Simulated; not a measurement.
Problem. Spin polarisation of the 4p5 shell in the krypton ion Kr+. Start: [Ar] 3d10 4s2 4p(up 2.5, down 2.5); electrons of 4p are moved from spin down to spin up, other shells keep equal spins. All-electron calculation, scalar-relativistic Kohn-Sham, PBEsol, spin-polarised, spherical densities, point nucleus. Program: a radial shooting solver on a logarithmic mesh with Libxc functionals. Estimate the energy gained and the exchange splitting at a moment of 1 Bohr magnetons.

Solution. At moment 1 the spin-polarisation energy is -0.212 eV and the 4p exchange splitting 0.850 eV, that is 0.850 eV per Bohr magneton; E = -I m^2/4 would give I = 0.849 eV.

Run times: two timed runs behind this took 0.19 s of wall time each, on one thread (processor not recorded).
